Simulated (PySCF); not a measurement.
CH₇GeNO, SMILES C[NH][GeH2][OH]. Atoms are numbered in the order given.

```xyz
11

C     -2.2260    -0.4257     0.2058
N     -1.1637     0.0569    -0.6573
Ge     0.5138     0.3784    -0.0383
O      1.3329    -1.0719     0.6166
H     -2.1201     0.0244     1.2068
H     -3.2167    -0.1254    -0.1772
H     -2.2345    -1.5245     0.3440
H     -1.2539    -0.2336    -1.6251
H      1.3139     0.9418    -1.2250
H      0.4266     1.2945     1.1827
H      1.4814    -1.7549    -0.0468
```

The structure is a stationary point at ωB97X-D3(BJ)/def2-SVP. The structure was generated by enumeration, and PubChem lists no compound with its InChIKey, so it may never have been made. Other conformers were not sampled.

These are B3LYP/def2-TZVP (PySCF) values and carry that method's errors.

Atomic charges (e):

| atom | meta-Löwdin | IAO | Löwdin | Mulliken |
|---|---|---|---|---|
| C1 | -0.21 | -0.28 | -0.37 | -0.22 |
| N2 | -0.56 | -0.65 | -0.21 | -0.44 |
| Ge3 | 0.84 | 0.96 | 0.34 | 0.46 |
| O4 | -0.75 | -0.79 | -0.27 | -0.57 |
| H5 | 0.11 | 0.14 | 0.12 | 0.11 |
| H6 | 0.11 | 0.14 | 0.11 | 0.11 |
| H7 | 0.09 | 0.12 | 0.10 | 0.11 |
| H8 | 0.22 | 0.25 | 0.16 | 0.20 |
| H9 | -0.09 | -0.12 | -0.07 | -0.04 |
| H10 | -0.08 | -0.11 | -0.06 | -0.02 |
| H11 | 0.33 | 0.35 | 0.15 | 0.29 |
